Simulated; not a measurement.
Reactions of ClGaH4O2Si, SMILES `[OH][Ga]([Cl])[O][SiH3]`.

Gas-phase electronic energies from the program, PBE0-D4/def2-TZVP geometries. CCSD(T)/CBS adds triple-zeta CCSD(T) − MP2 to the extrapolated MP2 energy (def2 sets, frozen cores). This one scheme is used for every species. DFT in def2-TZVPP. def2 core potentials past Kr. For Br, Ga, In outer-core shells are correlated without core-valence functions, which leaves a few kJ/mol of doubt a bond. Scalar relativity is left out up to krypton. One conformer a species, not always the lowest.

```
                                                                                    reaction  MP2/CBS(def2) (kcal/mol)  CCSD/CBS(def2) (kcal/mol)  ωB97X-V (kcal/mol)
`[OH][Ga]([Cl])[O][SiH3]` + `C[SiH2][SiH2]S` → `[OH][Ga]([SH])[O][SiH3]` + `C[SiH2][SiH2]Cl`                      -3.5                       -3.3                -2.7
                `[OH][Ga]([Cl])[O][SiH3]` + `CC(C)S` → `CC(C)S[SiH3]` + `[OH][Ga]([OH])[Cl]`                       9.4                       11.2                10.4
        `[OH][Ga]([Cl])[O][SiH3]` + `S[SiH]1CO1` → `[SiH3]S[SiH]1CO1` + `[OH][Ga]([OH])[Cl]`                       7.8                        9.6                 8.9
          `[OH][Ga]([Cl])[O][SiH3]` + `NN[SiH3]` → `NN([SiH3])[SiH3]` + `[OH][Ga]([OH])[Cl]`                      10.0                       11.1                10.8
         `[OH][Ga]([Cl])[O][SiH3]` + `CC(F)(F)Cl` → `FC(F)([SiH3])Cl` + `C[O][Ga]([OH])[Cl]`                      53.3                       52.2                49.9
 `[OH][Ga]([Cl])[O][SiH3]` + `[CH3][InH][Br]` → `[OH][Ga]([Cl])[Br]` + `[CH3][InH][O][SiH3]`                       8.0                        8.6                 8.4
          `[OH][Ga]([Cl])[O][SiH3]` + `CC[SiH2]O` → `CC[SiH2]O[SiH3]` + `[OH][Ga]([OH])[Cl]`                      -1.9                       -1.9                -1.9
                 `[OH][Ga]([Cl])[O][SiH3]` + `CC1BO1` → `[SiH3]C1BO1` + `C[O][Ga]([OH])[Cl]`                      43.9                       42.9                41.0
         `[OH][Ga]([Cl])[O][SiH3]` + `FC(F)(F)Br` → `[OH][Ga]([Br])[O][SiH3]` + `FC(F)(F)Cl`                      -3.6                       -3.8                -3.7
      `[OH][Ga]([Cl])[O][SiH3]` + `OC(F)[SiH3]` → `[OH][Ga]([OH])[Cl]` + `FC([SiH3])O[SiH3]`                       3.8                        4.2                 3.8
```

Give the CCSD(T)/CBS values in the same order. (Estimate.)

The program gave: -3.3, 10.2, 8.7, 10.3, 51.3, 8.0, -1.9, 42.2, -3.6, 3.9 kcal/mol.

Largest T1 diagnostic: 0.016, for `[SiH3]C1BO1`.

Wall-clock times of runs on species here (5 to 15 atoms): PBE0-D4/def2-TZVPP single point (26 runs), 1.3 to 8.5 s each on 2 to 4 threads, plus one NVIDIA H100 GPU for 2 of the runs; wB97X-V/def2-TZVPP single point (26 runs), 2.8 to 19 s each on 2 to 4 threads, plus one NVIDIA H100 GPU for 2 of the runs; PBE0-D4/def2-TZVP relaxation (26 runs), 10 s to 2.3 min each on 2 to 4 threads, plus one NVIDIA H100 GPU for 6 of the runs; CCSD(T)/def2-TZVPP single point (26 runs), 3.2 s to 4.7 min each on 2 to 4 threads, plus one NVIDIA H100 GPU for 7 of the runs; PBE0-D4/def2-TZVP vibrational analysis (19 runs), 26 s to 7.8 min each on 2 to 4 threads, plus one NVIDIA H100 GPU for 2 of the runs. They ran on various AMD EPYC, Arm Neoverse and Intel Xeon processors (where recorded). Some hosts and some GPUs were shared, and the program was a development build.
